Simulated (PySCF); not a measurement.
**Dipole moment and polarisability of `CC(C)c1ccsn1`**

Compound: C₆H₉NS.
Structure used (PBE0-D3(BJ)/def2-SVP), in Å, numbered top down from 1:
```
atom  x, y, z in Å
C1    -1.5462   -0.9309    0.8042
C2    -0.7741   -0.2299   -0.3121
C3    -1.2066    1.2270   -0.4684
C4     0.7127   -0.3370   -0.0970
C5     1.4204    0.2109    1.0205
C6     2.7591   -0.0592    0.9213
S7     3.0435   -0.9492   -0.5098
N8     1.4536   -0.9741   -0.9785
H9    -2.6282   -0.9065    0.6014
H10   -1.3800   -0.4389    1.7764
H11   -1.2407   -1.9832    0.9020
H12   -0.9696   -0.7576   -1.2589
H13   -0.6573    1.7219   -1.2830
H14   -1.0274    1.7992    0.4565
H15   -2.2826    1.2899   -0.6939
H16    0.9625    0.7666    1.8391
H17    3.5576    0.2202    1.6091
```

Level: PBE0/def2-SVPD (PySCF), static field, nuclei fixed, core orbitals frozen in the response. The polarisability tensor in these axes (au):

```
x   119.59  -8.43  -2.13
y    -8.43  79.71   7.13
z    -2.13   7.13  85.67
```

Diagonalise the tensor; give its mean and Δα, where Δα² is half the sum of the squared differences of the eigenvalues.

Principal values 74.17, 89.15 and 121.65 au; mean 94.99 au = 14.08 Å³ = 15.66 × 10⁻⁴⁰ C²·m²/J; Δα = 42.04 au (44 % of the mean).

What is the dipole moment, and where does it point?

(-0.38, 1.21, 1.95) D, 2.32 D in size, pointing from the negative to the positive side. Measured along this direction, the outermost atoms are N8 at the negative end and H16 at the positive end.

Refractivity n − 1 of an ideal gas of it at 400 K and 1 atm, from the electronic α?

N = p/kT = 1.8347 × 10¹⁹ cm⁻³, so n − 1 = 2π × N × 14.08 × 10⁻²⁴ cm³ = 1623 × 10⁻⁶ at long wavelengths.

Rayleigh depolarisation ratio (linearly polarised light, static tensor)?

ρ = 3Δα²/(45ᾱ² + 4Δα²) = 5301.3/(406027 + 7068.4) = 0.0128.

Give the principal axes and the span of the nuclei along them.

Largest value along (0.97, -0.21, -0.10), where the nuclei span 5.67 Å; middle along (0.19, 0.48, 0.86), 3.80 Å; least along (0.13, 0.85, -0.50), 4.34 Å. The strongest response lies along the longest span, while the other two are in reverse order.

How large is μ²/3kT at 298 K beside α?

In Gaussian units μ²/3kT = 43.61 Å³ against 14.08 Å³, a ratio of 3.10; the Debye molar polarisation (4π/3)N_A(α + μ²/3kT) is 145.5 cm³/mol, leaving out the vibrational part.

The structure is a single PBE0-D3(BJ)/def2-SVP conformer in the gas phase; no vibrational or solvent corrections.

Timing: the TDDFT PBE0/def2-SVPD run behind this (17 atoms in its input) took 3.8 min of wall time on one thread (processor not recorded).
